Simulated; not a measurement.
Reactions of C2H4ClFSi, SMILES `C=C[SiH](F)Cl`.

Isolated molecules relaxed with PBE0-D4/def2-TZVP; ΔE leaves out vibrations. CBS: MP2 limit from def2 TZ/QZ plus the TZ coupled-cluster correction, frozen cores. This one scheme is used for every species, atoms too. For atomizations the MP2-based limit and the directly extrapolated one differ by several kJ/mol either way, and by 10 to 25 for some Ge, Se and Sn compounds, so smaller differences from it don't rank the levels. DFT in def2-TZVPP. Open shells (•) are unrestricted, without spin–orbit coupling. Spin–orbit coupling would lower the free atoms: a little for C, Cl, F, Si. Bonds to Br, Ge are less sure, by a few kJ/mol each and by 10 to 20 or more in all where they break to atoms, as the def2 sets lack core-valence functions. Scalar relativity is left out up to krypton. Each species was taken in one conformer, which may not be the lowest.

```csv
reaction,ωB97M-V (kcal/mol)
`C=C[SiH](F)Cl` + `F[C](F)F`• → `C=C[Si](F)Cl`• + `FC(F)F`,-13.5
`C=C[SiH](F)Cl` + `N[SiH2]F` → `C=C[SiH](F)N[SiH2]F` + HCl,7.5
`C=C[SiH](F)Cl` → 2 C• + Cl• + F• + 4 H• + Si•,854.0
`C=C[SiH](F)Cl` + NH₃ → `N[SiH](F)Cl` + `C=C`,-15.0
`C=C[SiH](F)Cl` → F• + `C=C[SiH]Cl`•,157.7
`C=C[SiH](F)Cl` + `S[SiH2]Cl` → `F[SiH](Cl)S[SiH2]Cl` + `C=C`,-12.6
`C=C[SiH](F)Cl` + HBr → `C=C[SiH](F)Br` + HCl,1.6
`C=C[SiH](F)Cl` + `[NH2][GeH2][Cl]` → `F[SiH](Cl)[NH][GeH2][Cl]` + `C=C`,-16.2
`C=C[SiH](F)Cl` + CH₃OH → `C=C[SiH](F)OC` + HCl,-1.3
`C=C[SiH](F)Cl` + `CF` → `FC[SiH](F)Cl` + `C=C`,6.1
```

Task: Give the CCSD(T)/CBS values in the same order. (Estimate.)

Result: The calculation gave: -14.2, 7.0, 852.8, -14.6, 159.3, -12.8, 0.9, -16.6, -1.6, 6.8 kcal/mol.

Largest T1 diagnostic: 0.026, for `C=C[SiH]Cl`•, so its coupled-cluster energy is less sure.

Wall-clock times of runs on species here (2 to 14 atoms): PBE0-D4/def2-TZVPP single point (21 runs), 0.2 to 8.5 s each on 2 to 4 threads, plus one NVIDIA H100 GPU for 4 of the runs; PBE0-D4/def2-TZVP vibrational analysis (16 runs), 1.5 s to 2.3 min each on 2 to 4 threads, plus one NVIDIA H100 GPU for one of the runs. They ran on various AMD EPYC, Arm Neoverse and Intel Xeon processors (where recorded). Some hosts and some GPUs were shared, and the program was a development build.
